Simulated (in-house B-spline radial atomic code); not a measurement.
Ionisation energies with and without relativity, with size and susceptibility from the Dirac run. Dirac energy differences include first-order Breit, QED and recoil terms. NIST's values go from ground level to ground level; the uncertainty of those that are theory runs from under 0.1 % in few-electron ions to several per cent in heavy many-electron ones. Computed with a radial B-spline atomic code at the basis-set limit: non-relativistic Hartree-Fock and Dirac-Hartree-Fock, averages of the configuration (point nuclei without relativity, finite nuclei with it).

| ion | configuration | configuration after | ionisation non-relativistic (eV) | ionisation Dirac Breit and QED (eV) | tabulated value (eV) | tabulated kind | radius at density 0.001 (bohr) | diamagnetic susceptibility (10⁻⁶ cm³/mol) |
| --- | --- | --- | --- | --- | --- | --- | --- | --- |
| Si4+ | [He] 2s2 2p6 | [He] 2s2 2p5 | 165.42 | 165.39 | 166.767 | measured | 1.769 | -2.2857 |
| P4+ | [Ne] 3s1 | [He] 2s2 2p6 | 64.43 | 64.57 | 65.02511 | measured | 2.766 | -4.2168 |
| Tc4+ | [Kr] 4d3 | [Kr] 4d2 | ? | ? | ? | tabulated theory | ? | ? |
| I4+ | [Kr] 4d10 5s2 5p1 | [Kr] 4d10 5s2 | 49.16 | 49.53 | 51.52 | measured | 3.42 | -23.14 |
| Pb4+ | [Xe] 4f14 5d10 | [Xe] 4f14 5d9 | 70.17 | 68.34 | 68.8 | semi-empirical | 2.978 | -26.743 |
| Np4+ | [Rn] 5f3 | [Rn] 5f2 | ? | ? | ? | tabulated theory | ? | ? |
| Bk4+ | [Rn] 5f7 | [Rn] 5f6 | 62.49 | 52.86 | 56 | tabulated theory | 3.255 | -36.214 |
| Md4+ | [Rn] 5f11 | [Rn] 5f10 | 69.92 | 58.57 | 54.1 | tabulated theory | 3.129 | -34.763 |

(1) Fill in the row of Tc4+.

(2) Fill in the row of Np4+.

## Answers

(1) ionisation non-relativistic (eV): 55.92; ionisation Dirac Breit and QED (eV): 55.30; tabulated value (eV): 57; radius at density 0.001 (bohr): 3.021; diamagnetic susceptibility (10⁻⁶ cm³/mol): -17.671.

(2) ionisation non-relativistic (eV): 54.58; ionisation Dirac Breit and QED (eV): 46.40; tabulated value (eV): 48; radius at density 0.001 (bohr): 3.401; diamagnetic susceptibility (10⁻⁶ cm³/mol): -37.42.

Timing: 32 timed runs behind this needed 0.02 to 3.1 s of wall time each (median 0.36 s), on one thread (processor not recorded).
